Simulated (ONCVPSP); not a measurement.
Pseudopotential generation for Al (Z = 13): ONCV, LDA (Perdew-Zunger), scalar-relativistic.

ONCVPSP 4.0.1 was run on this input:

```
# ATOM AND REFERENCE CONFIGURATION
# atsym  z   nc   nv     iexc    psfile
  Al 13.00    3    2        3      upf
#
#   n    l    f
    1    0    2.00
    2    0    2.00
    2    1    6.00
    3    0    2.00
    3    1    1.00
#
# PSEUDOPOTENTIAL AND OPTIMIZATION
# lmax
    1
#
#   l,   rc,      ep,       ncon, nbas, qcut
    0    2.25    0.00    3    8    3.40
    1    1.75    0.00    4    9    4.30
#
# LOCAL POTENTIAL
# lloc, lpopt,  rc(5),   dvloc0
    4    5    1.25    6.00
#
# VANDERBILT-KLEINMAN-BYLANDER PROJECTORs
# l, nproj, debl
    0    2    0.40
    1    2    2.00
#
# MODEL CORE CHARGE
# icmod, fcfact, rcfact
    0    0.00    0.00
#
# LOG DERIVATIVE ANALYSIS
# epsh1, epsh2, depsh
   -2.00    5.00    0.02
#
# OUTPUT GRID
# rlmax, drl
    6.00    0.01
#
# TEST CONFIGURATIONS
# ncnf
    4
# nvcnf
#   n    l    f
    2
    3    0    2.00
    3    1    0.00
#
    2
    3    0    1.00
    3    1    0.00
#
    2
    3    0    2.00
    3    1    0.50
#
    2
    3    0    1.00
    3    1    2.00
#
```

Command:

```bash
oncvpsp.x < Al.dat > Al.out
```

The program printed (shortened: citation, most of the input echo, consistency checks and plot data are left out):

```
ONCVPSP  (Optimized Norm-Conservinng Vanderbilt PSeudopotential)
scalar-relativistic version 4.0.1

#   n    l    f        energy (Ha)
    1    0    2.00    -5.5282087E+01
    2    0    2.00    -3.9503846E+00
    2    1    6.00    -2.5618497E+00
    3    0    2.00    -2.8795680E-01
    3    1    1.00    -1.0248945E-01

Reference configufation results
  iterations    24
  all-electron total energy (Ha)   -2.41763826D+02

Begin loop to  construct optimized pseudo wave functions
and semi-local pseudopoentials for all angular momenta

   Wellstate for l =  0  n =  4
     eigenvalue =   0.1120
     asymptotic potential =   0.6120
     half-point radius =  8.7079

Calculating optimized projector #   1

 for l=   0

    Fraction of norm inside rc  0.441757
    Optimizing pswf for qcut=   3.41 a_B^-1,  ecut=   5.80 Ha
    Residual kinetic energy error=  1.41D-04 Ha

    Energy error per electron        Cutoff
         Ha          eV             Ha
         0.01000     0.27211        2.60
         0.00100     0.02721        4.51
         0.00010     0.00272        6.61
         0.00001     0.00027       37.31

Calculating optimized projector #   2

 for l=   0

    Fraction of norm inside rc  0.125620
    Optimizing pswf for qcut=   3.41 a_B^-1,  ecut=   5.80 Ha
    Residual kinetic energy error=  9.75D-05 Ha

    Energy error per electron        Cutoff
         Ha          eV             Ha
         0.01000     0.27211        2.12
         0.00100     0.02721        4.27
         0.00010     0.00272        5.80
         0.00001     0.00027       15.77

   Wellstate for l =  1  n =  5
     eigenvalue =   1.8975
     asymptotic potential =   2.3975
     half-point radius =  4.2919

Calculating optimized projector #   1

 for l=   1

    Fraction of norm inside rc  0.096424
    Optimizing pswf for qcut=   4.31 a_B^-1,  ecut=   9.27 Ha
    Residual kinetic energy error=  1.48D-04 Ha

    Energy error per electron        Cutoff
         Ha          eV             Ha
         0.01000     0.27211        1.31
         0.00100     0.02721        2.19
         0.00010     0.00272       19.02
         0.00001     0.00027       84.73

Calculating optimized projector #   2

 for l=   1

    Fraction of norm inside rc  0.133166
    Optimizing pswf for qcut=   4.31 a_B^-1,  ecut=   9.27 Ha
    Residual kinetic energy error=  1.82D-02 Ha

    Energy error per electron        Cutoff
         Ha          eV             Ha
         0.01000     0.27211       15.54
         0.00100     0.02721      103.12
         0.00010     0.00272      118.80
         0.00001     0.00027      162.42

Construct Vanderbilt / Kleinmman-Bylander projectors

B matrix Hermiticity error, ll=   0
   1   2    8.7095E-06

  Orthonormal projector coefficients  1.9062E+00  6.2175E-01

B matrix Hermiticity error, ll=   1
   1   2   -4.6382E-05

  Orthonormal projector coefficients  4.6263E+01  8.5724E-01

Pseudoatom total energy   -1.948282

Diagnostic tests using Vanderbilt-Kleinman-Bylander pseudopotentials
  1 or more projectors used as specified by nproj input data

   l    rcore       rmatch      e in        delta e   norm test  slope test

   0   2.2507190   2.3190557  -0.2879568   0.0000252   1.0000356   1.0004362
   0   2.2507190   2.3190557   0.1120432   0.0000448   1.0000728   1.0000728

   1   1.7506772   1.8038316  -0.1024895   0.0000014   1.0000179   1.0000146
   1   1.7506772   1.8038316   1.8975105   0.0000053   1.0001281   1.0001281

 Testing for bound ghosts
   n   l    E NL Schr. Eq   E Basis Diag.   E Cutoff

   1   0       -0.287932       -0.285711     51.52

   2   1       -0.102488       -0.049826    127.97

 Testing for highly-localized positive-energy ghosts
       l    <radius>/rc     E Basis Diag.   E Cutoff

       1        0.537049       20.323004    127.97  WARNING - GHOST(+)

       1        0.506540      129.774847    127.97  WARNING - GHOST(+)

Test configuration 0

   n   l     f        eae           eps        diff
   1   0  2.0000  -55.28208704
   2   0  2.0000   -3.95038460
   2   1  6.0000   -2.56184968
   3   0  2.0000   -0.28795680   -0.28793163    2.52D-05
   3   1  1.0000   -0.10248945   -0.10248803    1.42D-06

    Total energies and differences
      AE_ref= -2.41763826D+02  AE_tst= -2.41763826D+02  dif=  0.00D+00
      PS_ref= -1.94828240D+00  PS_tst= -1.94828240D+00  dif= -4.44D-16
      PSP excitation error=  4.44D-16

Test configuration 1

   n   l     f        eae           eps        diff
   1   0  2.0000  -55.59533003
   2   0  2.0000   -4.25788200
   2   1  6.0000   -2.86975012
   3   0  2.0000   -0.54842895   -0.54775785    6.71D-04

    Total energies and differences
      AE_ref= -2.41763826D+02  AE_tst= -2.41548964D+02  dif=  2.15D-01
      PS_ref= -1.94828240D+00  PS_tst= -1.73354773D+00  dif=  2.15D-01
      PSP excitation error=  1.27D-04

Test configuration 2

   n   l     f        eae           eps        diff
   1   0  2.0000  -56.06073580
   2   0  2.0000   -4.70923480
   2   1  6.0000   -3.32102911
   3   0  1.0000   -0.87962415   -0.87345516    6.17D-03

    Total energies and differences
      AE_ref= -2.41763826D+02  AE_tst= -2.40836863D+02  dif=  9.27D-01
      PS_ref= -1.94828240D+00  PS_tst= -1.02414070D+00  dif=  9.24D-01
      PSP excitation error=  2.82D-03

Test configuration 3

   n   l     f        eae           eps        diff
   1   0  2.0000  -55.42549672
   2   0  2.0000   -4.09181192
   2   1  6.0000   -2.70343437
   3   0  2.0000   -0.41099004   -0.41080980    1.80D-04
   3   1  0.5000   -0.21256793   -0.21247469    9.32D-05

    Total energies and differences
      AE_ref= -2.41763826D+02  AE_tst= -2.41685733D+02  dif=  7.81D-02
      PS_ref= -1.94828240D+00  PS_tst= -1.87020335D+00  dif=  7.81D-02
      PSP excitation error=  1.40D-05

Test configuration 4

   n   l     f        eae           eps        diff
   1   0  2.0000  -55.34908564
   2   0  2.0000   -4.01591341
   2   1  6.0000   -2.62683573
   3   0  1.0000   -0.31857893   -0.31814239    4.37D-04
   3   1  2.0000   -0.12534374   -0.12525703    8.67D-05

    Total energies and differences
      AE_ref= -2.41763826D+02  AE_tst= -2.41574370D+02  dif=  1.89D-01
      PS_ref= -1.94828240D+00  PS_tst= -1.75899493D+00  dif=  1.89D-01
      PSP excitation error=  1.68D-04
```

The run took about 1.9 s on one core of a shared server CPU.
